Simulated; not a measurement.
Bk2+, 95 electrons, occupied as [Rn] 5f8 7p1 (not the ground configuration). Method: scalar-relativistic Kohn-Sham, PBE, spin-unpolarised, spherical densities, point nucleus; computed with a radial shooting solver on a logarithmic mesh with Libxc functionals.

Unscreened Slater integrals over Kohn-Sham orbitals (eV).

| integral | value |
|---|---|
| F0(7p,7p) | 5.9078 |
| F2(7p,7p) | 3.2939 |
| F0(7p,5f) | 7.5665 |
| F2(7p,5f) | 1.3660 |
| G2(7p,5f) | 0.36218 |
| G4(7p,5f) | 0.32627 |
| F0(7p,6p) | 7.3502 |
| F2(7p,6p) | 1.8981 |
| G0(7p,6p) | 0.33815 |
| G2(7p,6p) | 0.47424 |
| F0(7p,6s) | 7.5011 |
| G1(7p,6s) | 0.62159 |
| F0(5f,5f) | 21.314 |
| F2(5f,5f) | 10.539 |
| F4(5f,5f) | 6.8614 |
| F6(5f,5f) | 5.0302 |
| F0(5f,6p) | 16.962 |
| F2(5f,6p) | 7.5066 |
| G2(5f,6p) | 4.9397 |
| G4(5f,6p) | 3.6459 |
| F0(5f,6s) | 19.593 |
| G3(5f,6s) | 6.1645 |
| F0(6p,6p) | 15.037 |
| F2(6p,6p) | 8.2390 |
| F0(6p,6s) | 16.467 |
| G1(6p,6s) | 10.140 |
| F0(6s,6s) | 18.629 |

Derived for the open shells (J is the average intra-shell exchange parameter used in DFT+U). 5f: F4/F2 = 0.651, F6/F2 = 0.477, J = (286 F2 + 195 F4 + 250 F6)/6435 = 0.8717 eV. 7p: J = F2/5 = 0.6588 eV.

The calculation behind this took 0.26 s of wall time on one thread (processor not recorded).
